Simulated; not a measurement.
Fm4.5+, configuration [Hg] 5f(up 5.5, down 5.5) 6p(up 2.5, down 2) (fractional occupations, a model configuration). Method: scalar-relativistic Kohn-Sham, PBEsol, spin-polarised, spherical densities, point nucleus; computed with a radial shooting solver on a logarithmic mesh with Libxc functionals.

Normalised radial functions P(r) = r R(r), r in bohr:

```
   r/bohr * 6p up, o 6p down, + 5f down (the largest magnitude, 1.07, reaches the edge; | marks zero, & curves that meet)
0.0007741                             &
 0.001202                             &
 0.001851                             &
 0.002875                             &
 0.004428                             +&
 0.006875                             +&
  0.01059                             +  &
  0.01644                             +   &
  0.02533                             +    &
  0.03933                             |+ &
  0.06058                           & | +
  0.09406                       &     |     +
   0.1449                            &|           +
    0.225                             |        &    +
   0.3465                            &|  +
    0.538           +    &            |
   0.8288  +                          |     &
    1.287          +                  |                        &
    1.982                     +       |               &
    3.078                           + |  &
    4.741                             &
```

6p up: eigenvalue -73.747 eV, 4 radial nodes at r = 0.0532, 0.151, 0.342, 0.758 bohr, <r> = 1.50 bohr, 90 % of the charge inside 2.14 bohr. 6p down: eigenvalue -73.338 eV, 4 radial nodes at r = 0.0532, 0.151, 0.342, 0.758 bohr, <r> = 1.50 bohr, 90 % of the charge inside 2.14 bohr. 5f down: eigenvalue -56.610 eV, 1 radial node at r = 0.369 bohr, <r> = 1.03 bohr, 90 % of the charge inside 1.61 bohr.

The run behind this took 0.49 s on one thread of Arm Neoverse N1. The host was shared with other jobs, which can slow a run.
